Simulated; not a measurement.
Results of a calculation; reference values are marked as such.
All-electron atom: the radon ion Rn2+ in [Hg] 6p4 (the NIST ground configuration).

Code: a radial shooting solver on a logarithmic mesh with Libxc functionals. Model: scalar-relativistic Kohn-Sham, r2SCAN, spin-unpolarised, spherical densities, finite nucleus; meta-GGA in the generalised Kohn-Sham scheme; Fermi nuclear charge, rms radius 5.6915 fm.

Energy parts (eV):
part                       energy
total                  -640801.09
kinetic                 734333.02
electron-nucleus      -1605616.48
Hartree                 241895.43
exchange-correlation    -11413.07

Orbitals (lengths in bohr, moments of r in powers of bohr; r(90%) holds 90 % of the orbital's charge):
orbital  occ.  eigenvalue (eV)      <r^2>       <r^4>  r(90%)
1s          2        -98689.22  0.0003154   2.787e-07  0.0277
2s          2        -18020.94   0.004752  0.00003937  0.0985
2p          6        -15286.12   0.004120  0.00003380  0.0948
3s          2        -4448.008    0.03043    0.001397   0.239
3p          6        -3671.588    0.03193    0.001598   0.248
3d         10        -2924.865    0.02653    0.001231   0.233
4s          2        -1083.517     0.1434     0.02948   0.510
4p          6        -828.2860     0.1650     0.03995   0.551
4d         10        -546.0785     0.1830     0.05220   0.591
4f         14        -239.0612     0.1963     0.07207   0.639
5s          2        -225.0856     0.6649      0.6275    1.09
5p          6        -150.6811     0.8533       1.060    1.25
5d         10         -67.2382      1.316       2.753    1.58
6s          2         -41.1843      3.704       20.00    2.61
6p          4         -25.2368      5.622       46.84    3.23

The highest occupied level is 6p at -25.237 eV. Summed over all electrons, <r^2> = 55.91 bohr^2, which gives a Langevin (diamagnetic) susceptibility term of -44.3 x 10^-6 cm^3/mol.

Time and hardware: the run behind this needed 0.16 s on one thread (processor not recorded).
